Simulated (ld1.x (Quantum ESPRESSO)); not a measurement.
**Pseudopotential generation for Np (Z = 93): TM, PBE, fully relativistic.**

Input for ld1.x (Quantum ESPRESSO) 7.5:

```
&input
   title='Np', zed=93., rel=2, dft='PBE', iswitch=3,
   config='[Rn] 5f4 6d2 7s1 7p0', rel_dist='average',
   nld=7, rlderiv=4.55, eminld=-6.0, emaxld=5.0, deld=0.02
 /
 &inputp
   pseudotype=2, tm=.true., lloc=2,
   nlcc=.false.,
   file_pseudopw='Np.UPF', file_wfcaegen='ae.wfc', file_wfcncgen='nc.wfc', file_beta='beta', file_chi='chi'
 /
4
6S  1  0   2.00   0.00  1.75  1.75  0.0
6P  2  1   6.00   0.00  1.90  1.90  0.0
5F  4  3   4.00   0.00  1.60  1.60  0.0
6D  3  2   2.00   0.00  4.20  4.20  0.0
 &test
   configts(1)='5f4 6s2 6p6 6d2 7s1 7p0'
 /
```

Command:

```bash
ld1.x < Np.in > Np.out
```

Resulting log (shortened: banner, matrices, multipoles, cross overlaps and the repeated all-electron block are left out):

```
[... start of the log left out ...]
 classical turning point too close to mesh           7           0          -1
 classical turning point too close to mesh           7           1           1
 classical turning point too close to mesh           7           1          -2
 classical turning point too close to mesh           5           3          -4
 state nlj           5           3   3.5000000000000000       not converged
 state nlj           6           2   2.5000000000000000       not converged
 state nlj           5           3   2.5000000000000000       not converged
 state nlj           5           3   3.5000000000000000       not converged
 state nlj           6           2   1.5000000000000000       not converged
 state nlj           6           2   2.5000000000000000       not converged
 state nlj           7           1  0.50000000000000000       not converged
 state nlj           7           1   1.5000000000000000       not converged
     Computing logarithmic derivative in   4.53203

       Warning: n=4, l=3 expected 0 nodes, found 1
       Setting wfc to zero for this iteration
       (This warning will only be printed once per wavefunction)

       Warning: n=1, l=0 expected 0 nodes, found 1
       Setting wfc to zero for this iteration
       (This warning will only be printed once per wavefunction)

       Warning: n=2, l=1 expected 0 nodes, found 1
       Setting wfc to zero for this iteration
       (This warning will only be printed once per wavefunction)

       Warning: n=2, l=0 expected 1 nodes, found 2
       Setting wfc to zero for this iteration
       (This warning will only be printed once per wavefunction)

 %%%%%%%%%%%%%%%%%%%%%%%%%%%%%%%%%%%%%%%%%%%%%%%%%%%%%%%%%%%%%%%%%%%%%%%%%%%%%%
     Error in routine run_pseudo (1):
     Errors in PS-KS equation
 %%%%%%%%%%%%%%%%%%%%%%%%%%%%%%%%%%%%%%%%%%%%%%%%%%%%%%%%%%%%%%%%%%%%%%%%%%%%%%

     stopping ...
```

The run stopped because the pseudo-atom solver did not find the valence states with the expected number of nodes, which is the usual sign of a ghost state.

The run took about 2.8 s on one core of a shared server CPU.
